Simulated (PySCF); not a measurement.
NICS in one family of compounds.

Probes without a nucleus sit at each ring's centroid and 1 Å off its mean plane on both sides; NICS is minus the shielding there, NICSzz its component along the normal. Level: GIAO PBE0/pcSseg-1 (PySCF, non-relativistic, gas phase) on the GFN2-xTB geometries, one conformer each. Atom numbers follow the mapped SMILES.

Task: Order these rings by mean NICS(1)zz, lowest (most negative) first (ppm).
A. ring C3–N4–N5–C6–N7–C8 in `[SiH3:1][O:2][c:3]1[n:4][n:5][cH:6][n:7][c:8]1[SiH3:9]`
B. ring C2–N3–C4–N5–N6–C7 in `[CH3:1][c:2]1[n:3][cH:4][n:5][n:6][c:7]1[CH2:8][O:9][SiH3:10]`
C. ring C2–N3–C4–N5–N6–C7 in `[CH3:1][c:2]1[n:3][cH:4][n:5][n:6][c:7]1[O:8][CH2:9][SiH3:10]`

Result: B (-26.5), A (-24.6), C (-23.5).

```
               SMILES                                                 ring  NICS(0)  NICS(1)  NICS(1)zz  HOMA  rms pucker (Å)  ring atoms with four or more neighbours
    Cc1ncnnc1CO[SiH3]  6-membered ring with 3 N; formal bonds all aromatic     -3.9    -10.9      -26.5  0.96            0.01                                        0
[SiH3]Oc1nncnc1[SiH3]  6-membered ring with 3 N; formal bonds all aromatic     -3.6    -10.2      -24.6  0.96            0.00                                        0
    Cc1ncnnc1OC[SiH3]  6-membered ring with 3 N; formal bonds all aromatic     -4.6    -10.1      -23.5  0.90            0.01                                        0
```

NICS(0) gives another order. The isotropic NICS(1) gives the same order. HOMA uses Krygowski's 1993 parameters. NICS(1) and NICS(1)zz are means over the two faces.

Timing: 3 timed runs behind this (PBE0/pcSseg-1 NMR shielding; inputs of 16 to 19 atoms) took 71 s to 2.4 min of wall time each, on one thread of AMD EPYC or Arm Neoverse N1. The hosts were shared with other jobs.
